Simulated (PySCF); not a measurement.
Isomers of C6H14P2, mass 148.057 u with the commonest isotopes. The calculation used PBE0/pcSseg-1 in PySCF (dipole) on a GFN2-xTB geometry, gas phase. One conformer each, none proved a minimum here; rigid rotors.

Task: Order these by rotational constant A, largest first.
A. `[CH3:1][CH2:2][P:3]1[CH2:4][CH2:5][PH:6][CH2:7][CH2:8]1` with C1–C2–P3–C4 77°, C2–P3–C4–C5 163°, P3–C4–C5–P6 -74°, C4–C5–P6–C7 66°, C5–P6–C7–C8 -66°
B. `[CH2:1]=[CH:2][CH2:3][P@:4]([CH3:5])([PH2:6])=[CH:7][CH3:8]` with C1–C2–C3–P4 -97°, C2–C3–P4–C5 171°, C3–P4–P6–H -179° and -87°
C. `[CH2:1]=[P@:2]([CH3:3])(/[CH:4]=[CH:5]/[CH3:6])[CH2:7][PH2:8]` with C1–P2–C4–C5 93°, C1–P2–C7–P8 -41°, P2–C7–P8–H 87° and 180°
D. `[CH2:1]=[CH:2][CH2:3][P:4]([CH3:5])[P:6]([CH3:7])[CH3:8]` with C1–C2–C3–P4 -111°, C2–C3–P4–C5 73°, C3–P4–P6–C7 83°
E. `[CH2:1]=[P:2]1([CH3:3])[CH2:4][CH2:5][PH:6][CH2:7][CH2:8]1` with C1–P2–C4–C5 -163°, P2–C4–C5–P6 59°, C4–C5–P6–C7 -56°, C5–P6–C7–C8 56°

Result: C (3051 MHz), A (2925 MHz), D (2737 MHz), E (2246 MHz), B (1659 MHz).

Task: Order these by dipole moment, largest first.
A. `[CH2:1]=[CH:2][CH2:3][P:4]([CH3:5])[P:6]([CH3:7])[CH3:8]` with C1–C2–C3–P4 -111°, C2–C3–P4–C5 73°, C3–P4–P6–C7 83°
B. `[CH3:1][CH2:2][P:3]1[CH2:4][CH2:5][PH:6][CH2:7][CH2:8]1` with C1–C2–P3–C4 77°, C2–P3–C4–C5 163°, P3–C4–C5–P6 -74°, C4–C5–P6–C7 66°, C5–P6–C7–C8 -66°
C. `[CH2:1]=[CH:2][CH2:3][P@:4]([CH3:5])([PH2:6])=[CH:7][CH3:8]` with C1–C2–C3–P4 -97°, C2–C3–P4–C5 171°, C3–P4–P6–H -179° and -87°
D. `[CH2:1]=[P:2]1([CH3:3])[CH2:4][CH2:5][PH:6][CH2:7][CH2:8]1` with C1–P2–C4–C5 -163°, P2–C4–C5–P6 59°, C4–C5–P6–C7 -56°, C5–P6–C7–C8 56°
E. `[CH3:1][P:2]([CH2:3][CH2:4][PH2:5])[CH:6]1[CH2:7][CH2:8]1` with C1–P2–C3–C4 78°, P2–C3–C4–P5 178°, C3–C4–P5–H -46° and 46°, C1–P2–C6–C7 -164°
F. `[CH2:1]=[P@:2]([CH3:3])(/[CH:4]=[CH:5]/[CH3:6])[CH2:7][PH2:8]` with C1–P2–C4–C5 93°, C1–P2–C7–P8 -41°, P2–C7–P8–H 87° and 180°

Result: F (4.11 D), D (2.73 D), E (1.88 D), C (0.89 D), B (0.55 D), A (0.37 D).

Task: Order these by out-of-plane moment Σ m c² = (Ia + Ib − Ic)/2, largest first.
A. `[CH2:1]=[P:2]1([CH3:3])[CH2:4][CH2:5][PH:6][CH2:7][CH2:8]1` with C1–P2–C4–C5 -163°, P2–C4–C5–P6 59°, C4–C5–P6–C7 -56°, C5–P6–C7–C8 56°
B. `[CH3:1][P:2]([CH2:3][CH2:4][PH2:5])[CH:6]1[CH2:7][CH2:8]1` with C1–P2–C3–C4 78°, P2–C3–C4–P5 178°, C3–C4–P5–H -46° and 46°, C1–P2–C6–C7 -164°
C. `[CH2:1]=[P@:2]([CH3:3])(/[CH:4]=[CH:5]/[CH3:6])[CH2:7][PH2:8]` with C1–P2–C4–C5 93°, C1–P2–C7–P8 -41°, P2–C7–P8–H 87° and 180°
D. `[CH3:1][CH2:2][P:3]1[CH2:4][CH2:5][PH:6][CH2:7][CH2:8]1` with C1–C2–P3–C4 77°, C2–P3–C4–C5 163°, P3–C4–C5–P6 -74°, C4–C5–P6–C7 66°, C5–P6–C7–C8 -66°
E. `[CH2:1]=[CH:2][CH2:3][P@:4]([CH3:5])([PH2:6])=[CH:7][CH3:8]` with C1–C2–C3–P4 -97°, C2–C3–P4–C5 171°, C3–P4–P6–H -179° and -87°
F. `[CH2:1]=[CH:2][CH2:3][P:4]([CH3:5])[P:6]([CH3:7])[CH3:8]` with C1–C2–C3–P4 -111°, C2–C3–P4–C5 73°, C3–P4–P6–C7 83°

Result: E (101.83 u·Å²), A (91.89 u·Å²), C (72.06 u·Å²), F (41.05 u·Å²), D (37.65 u·Å²), B (32.15 u·Å²).

```
             SMILES  point group  Ia (u·Å²)  Ib (u·Å²)  Ic (u·Å²)      κ  μa (D)  μb (D)  μc (D)
         CCP1CCPCC1           C1     172.77     588.08     685.55  -0.89    0.54    0.06    0.08
      C=CCP(C)P(C)C           C1     184.61     642.07     744.59  -0.89    0.35    0.05    0.08
  C=CC[P@](C)(P)=CC           C1     304.59     493.59     594.53  -0.57    0.38    0.51    0.62
C=[P@](C)(/C=C/C)CP           C1     165.65     765.43     786.95  -0.99    3.33    2.05    1.27
      C=P1(C)CCPCC1           Cs     224.98     474.72     515.93  -0.87    0.83    0.01    2.60
       CP(CCP)C1CC1           C1     173.61     863.73     973.03  -0.95    1.35    0.14    1.30
```

Time and hardware: 6 timed runs behind this (PBE0/pcSseg-1 NMR shielding; inputs of 22 atoms) took 44 s to 1.9 min of wall time each (median 61 s), on one thread of various Arm Neoverse and Intel Xeon processors (where recorded). Some hosts were shared, so the times are rough.
